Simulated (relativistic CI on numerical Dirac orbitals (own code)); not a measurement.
A reference radial Dirac CI calculation of Sg⁷⁶⁺ gave the lowest total energy -34893.04860 Ha in 30 SCF steps, from this input:

```
atom Sg  Z=106  charge=76  electrons=30
nucleus A=269  rms_radius_fm=5.9666
hamiltonian dirac-coulomb  breit=on  qed=on  c_scale=1
orbitals kli  potential=per-configuration
slater_scale 1
correlation none
mixing on
grid step=0.0125 r_max=2
scf mixing=0.4 start=green max_iterations=150 tolerance=2e-08 node_fill=0.05
configurations
  [Ar] 3d10 4s2
  [Ar] 3d10 4s 4p
  [Ar] 3d10 4p2
end
```

One setting was then changed (and the iteration limit cut to 66), and the output read:

```
error: configuration [Ar] 3d10 4s2 has 30 electrons, the ion has 31
end: refused
```

Task: Which setting was changed?
A. start potential
B. Slater scale
C. speed of light
D. charge

Result: D. The charge 75. This setting is bad on purpose; its numbers may not be properties of the ion.
